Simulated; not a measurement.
Isolated molecules relaxed with PBE0-D4/def2-TZVP; ΔE leaves out vibrations. CBS: MP2 limit from def2 TZ/QZ plus the TZ coupled-cluster correction, frozen cores. This one scheme is used for every species. Functionals use def2-TZVPP. B3LYP here is the variant with VWN-RPA as its local correlation; programs differ in this. Each species was taken in one conformer, which may not be the lowest.

Consider the ligand exchange at the Si–C bond: `F[SiH](Cl)C[SiH3]` + `NBO` → `OBN[SiH3]` + `C[SiH](F)Cl`.

`F[SiH](Cl)C[SiH3]`:

Cartesian coordinates in Å:
```
F 0.356 -0.976 -2.067
Si -0.367 -1.325 -0.690
Cl 0.026 -3.289 -0.278
C 0.286 -0.230 0.639
Si 0.145 1.614 0.296
H -1.823 -1.190 -0.900
H 1.336 -0.481 0.823
H -0.265 -0.460 1.558
H 1.043 1.999 -0.821
H -1.255 1.954 -0.072
H 0.518 2.385 1.511
```

`NBO`:

```xyz
7

N     1.064    0.007    0.099
B    -0.314   -0.221    0.060
O    -1.132    0.769   -0.421
H     1.480    0.869   -0.211
H     1.716   -0.674    0.439
H    -0.758   -1.270    0.443
H    -2.056    0.520   -0.409
```

`OBN[SiH3]`:

Z-matrix (Å, degrees):
```
Si
N 1 1.742
H 1 1.487 2 106.6
H 1 1.485 2 111.7 3 -119.1
H 1 1.485 2 111.6 3 119.1
B 2 1.410 1 125.7 3 -179.6
H 2 1.007 1 117.3 3 0.4
O 6 1.369 2 117.2 1 -0.0
H 6 1.201 2 121.4 1 179.9
H 8 0.957 6 113.4 2 180.0
```

`C[SiH](F)Cl`:

Cartesian coordinates in Å:
```
C -0.163 0.987 -0.153
Si 0.049 -0.834 0.042
F 0.982 -1.387 -1.126
Cl 0.971 -1.253 1.819
H -0.636 1.212 -1.113
H -0.793 1.384 0.646
H 0.804 1.492 -0.113
H -1.214 -1.600 -0.002
```

(1) Is it downhill or uphill in electronic energy at CCSD(T)/CBS, and by how much? (Estimate.)

(2) What do these levels give: ωB97M-V, B2PLYP, PBE, r2SCAN, B3LYP, MP2/def2-TZVPP, SCS-MP2/def2-TZVPP, CCSD/def2-TZVPP, CCSD(T)/def2-TZVPP, MP2/def2-QZVPP, SCS-MP2/def2-QZVPP, CCSD/CBS(def2)? (Estimate.)

Largest T1 diagnostic among the species: 0.012.

Answers

(1) The calculation gave: Downhill: ΔE = -10.6 kcal/mol.

(2) The program gave: ωB97M-V -10.2, B2PLYP -11.2, PBE -8.8, r2SCAN -10.2, B3LYP -11.1, MP2/def2-TZVPP -10.7, SCS-MP2/def2-TZVPP -11.4, CCSD/def2-TZVPP -10.9, CCSD(T)/def2-TZVPP -10.5, MP2/def2-QZVPP -10.8, SCS-MP2/def2-QZVPP -11.4, CCSD/CBS(def2) -11.0 kcal/mol.

In def2-TZVPP, CCSD(T) changes the Hartree–Fock value by +2.8 kcal/mol (the triples alone add +0.4 kcal/mol) and MP2 changes it by +2.6 kcal/mol.

Wall-clock times of runs on species here (7 to 11 atoms): PBE0-D4/def2-TZVPP single point (4 runs), 1.8 to 4.2 s each on 2 to 4 threads; B97M-V/def2-TZVPP single point (3 runs), 3.8 to 8 s each on 2 threads; wB97M-V/def2-TZVPP single point (4 runs), 5 to 15 s each on 2 to 4 threads; PBE0-D4/def2-TZVP relaxation (4 runs), 14 to 55 s each on 2 to 4 threads; CCSD(T)/def2-TZVPP single point (4 runs), 18 s to 3.6 min each on 2 to 4 threads; PBE0-D4/def2-TZVP vibrational analysis (3 runs), 62 s to 1.7 min each on 2 threads. They ran on Arm Neoverse V1 or Intel Xeon 6975P-C (where recorded). Some hosts were shared, and the program was a development build.
